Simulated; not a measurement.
Q: Neutral bohrium, [Rn] 5f14 6d5 7s2. Calculated with a radial shooting solver on a logarithmic mesh with Libxc functionals: non-relativistic Kohn-Sham, exchange-only LDA, spin-polarised, spherical densities, point nucleus. Every spin shell is full or empty, so the densities are truly spherical. Functionals are evaluated on that one density, not self-consistently. Rank these orbital-free kinetic functionals by their error against the exact value of the orbitals, and give that value: Thomas-Fermi, von Weizsacker, TF + vW, TF + vW/9, TF + vW/5, LC94, APBEK, revAPBEK, Perdew 92, Thakkar, Pearson, LKT, PG1, DePristo-Kress, Ernzerhof.

A: Exact: 36715.9 hartree. From best to worst, with 100 (|E| - |E exact|)/|E exact| (equal figures are ties): LC94 +0.04, APBEK +0.05, revAPBEK +0.17, DePristo-Kress -0.20, Ernzerhof -0.45, Perdew 92 -0.62, TF + vW/9 -0.63, Pearson -0.75, Thakkar -0.85, TF + vW/5 +2.22, Thomas-Fermi -4.19, PG1 +11.09, LKT +14.26, TF + vW +27.88, von Weizsacker -67.93.

The calculation behind this took 0.25 s on one thread (processor not recorded).
